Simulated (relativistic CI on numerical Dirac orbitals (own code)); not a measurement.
Calculated levels, Bk XCVII

Calculated at this level of theory: Dirac equation for one electron, model QED (radiative potential, 1s self-energy scaled to tabulated hydrogen-like ionisation energies) (own radial code, finite nucleus).

Configuration list: 1s, 2s, 2p, 3s, 3p, 3d, 4s, 4p, 4d, 4f, 5s, 5p, 5d, 5f, 5g, 6s, 6p, 6d. Levels of other configurations are missing.

The lowest level is 1s 2S_1/2, with 100 % of that term; Hund's rules for 1s give 2S with J = 1/2, in agreement.

| No. | Configuration | Term | J | E (eV) | % | Landé g |
| --- | --- | --- | --- | --- | --- | --- |
| 1 | 1s | 2S | 1/2 | 0 | 100 | 1.614 |
| 2 | 2p | 2P° | 1/2 | 110423 | 100 | 0.564 |
| 3 | 2s | 2S | 1/2 | 110528 | 100 | 1.901 |
| 4 | 2p | 2P° | 3/2 | 116338 | 100 | 1.265 |
| 5 | 3p | 2P° | 1/2 | 132776 | 100 | 0.623 |
| 6 | 3s | 2S | 1/2 | 132807 | 100 | 1.959 |
| 7 | 3d | 2D | 3/2 | 134537 | 100 | 0.769 |
| 8 | 3p | 2P° | 3/2 | 134541 | 100 | 1.303 |
| 9 | 3d | 2D | 5/2 | 134972 | 100 | 1.171 |
| 10 | 4p | 2P° | 1/2 | 140330 | 100 | 0.642 |
| 11 | 4s | 2S | 1/2 | 140342 | 100 | 1.979 |
| 12 | 4d | 2D | 3/2 | 141062 | 100 | 0.782 |
| 13 | 4p | 2P° | 3/2 | 141063 | 100 | 1.317 |
| 14 | 4f | 2F° | 5/2 | 141247 | 100 | 0.840 |
| 15 | 4d | 2D | 5/2 | 141247 | 100 | 1.184 |
| 16 | 4f | 2F° | 7/2 | 141334 | 100 | 1.127 |
| 17 | 5p | 2P° | 1/2 | 143716 | 100 | 0.651 |
| 18 | 5s | 2S | 1/2 | 143723 | 100 | 1.987 |
| 19 | 5d | 2D | 3/2 | 144086 | 100 | 0.788 |
| 20 | 5p | 2P° | 3/2 | 144087 | 100 | 1.323 |
| 21 | 5f | 2F° | 5/2 | 144181 | 100 | 0.846 |
| 22 | 5d | 2D | 5/2 | 144181 | 100 | 1.190 |
| 23 | 5g | 2G | 7/2 | 144225 | 100 | 0.878 |
| 24 | 5f | 2F° | 7/2 | 144225 | 100 | 1.133 |
| 25 | 5g | 2G | 9/2 | 144252 | 100 | 1.101 |
| 26 | 6p | 2P° | 1/2 | 145513 | 100 | 0.656 |
| 27 | 6s | 2S | 1/2 | 145516 | 100 | 1.992 |
| 28 | 6d | 2D | 3/2 | 145724 | 100 | 0.792 |
| 29 | 6p | 2P° | 3/2 | 145724 | 100 | 1.326 |
| 30 | 6d | 2D | 5/2 | 145779 | 100 | 1.193 |

Energies count from the lowest computed level; ° marks odd parity.

Cost: a run of the calculation behind this took 1.4 s (wall time) on one thread (processor not recorded).
